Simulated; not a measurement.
Q: Calculated with a radial shooting solver on a logarithmic mesh with Libxc functionals: non-relativistic Kohn-Sham, LDA (Slater exchange, Perdew-Wang correlation), spin-polarised, spherical densities, point nucleus; open shells are filled with parallel spins first (spin-orbit coupling, left out, can overturn this in heavy ions). Response by self-consistent Sternheimer equations with the Hartree and adiabatic LDA kernel. For heavy and open-shell atoms this level of theory can miss by tens of per cent. Estimate the static dipole polarisabilities of Pb+ ([Hg] 6p1) and Pa ([Rn] 5f2 6d1 7s2) and the C6 coefficients of the three pairs.

A: alpha = 32.19 and 230.5 bohr^3; C6 = 287.2 (Pb+-Pb+), 992.7 (Pb+-Pa), 4456 (Pa-Pa) hartree bohr^6.

Of two timed runs behind this, the shorter needed 1.9 s of wall time and the longer 2.4 s, on one thread (processor not recorded).
